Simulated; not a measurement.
Lr, 103 electrons, occupied as [Rn] 5f14 7s2 7p1. Method: scalar-relativistic Kohn-Sham, PBEsol, spin-polarised, spherical densities, finite nucleus; open shells are filled with parallel spins first (spin-orbit coupling, left out, can overturn this in heavy ions); Fermi nuclear charge, rms radius 5.95 fm (estimated from 0.836 A^(1/3) + 0.57 fm); hard spherical wall at 3 bohr; computed with a radial shooting solver on a logarithmic mesh with Libxc functionals.

Unscreened Slater integrals over Kohn-Sham orbitals (hartree). They are taken over the spin-up orbitals. Empty in this configuration: 6d.

integral,value
"F0(7p,7p)",0.47931
"F2(7p,7p)",0.24561
"F0(7p,7s)",0.47306
"G1(7p,7s)",0.26767
"F0(7p,5f)",0.59155
"F2(7p,5f)",0.21304
"G2(7p,5f)",0.072383
"G4(7p,5f)",0.069281
"F0(7p,6p)",0.52701
"F2(7p,6p)",0.24499
"G0(7p,6p)",0.054243
"G2(7p,6p)",0.087911
"F0(7p,6d)",0.48884
"F2(7p,6d)",0.24874
"G1(7p,6d)",0.097645
"G3(7p,6d)",0.10189
"F0(7s,7s)",0.47067
"F0(7s,5f)",0.56825
"G3(7s,5f)",0.061974
"F0(7s,6p)",0.51690
"G1(7s,6p)",0.094926
"F0(7s,6d)",0.48615
"G2(7s,6d)",0.17603
"F0(5f,5f)",0.91433
"F2(5f,5f)",0.45151
"F4(5f,5f)",0.29431
"F6(5f,5f)",0.21598
"F0(5f,6p)",0.69826
"F2(5f,6p)",0.29886
"G2(5f,6p)",0.18601
"G4(5f,6p)",0.13846
"F0(5f,6d)",0.59645
"F2(5f,6d)",0.21508
"F4(5f,6d)",0.11774
"G1(5f,6d)",0.11264
"G3(5f,6d)",0.091409
"G5(5f,6d)",0.070868
"F0(6p,6p)",0.61275
"F2(6p,6p)",0.34136
"F0(6p,6d)",0.55008
"F2(6p,6d)",0.29767
"G1(6p,6d)",0.34239
"G3(6p,6d)",0.22277
"F0(6d,6d)",0.51209
"F2(6d,6d)",0.30172
"F4(6d,6d)",0.21333

Derived for the open shells (J is the average intra-shell exchange parameter used in DFT+U). 7p: J = F2/5 = 0.04912 hartree.

Run time: the run behind this took 0.31 s on one thread (processor not recorded).
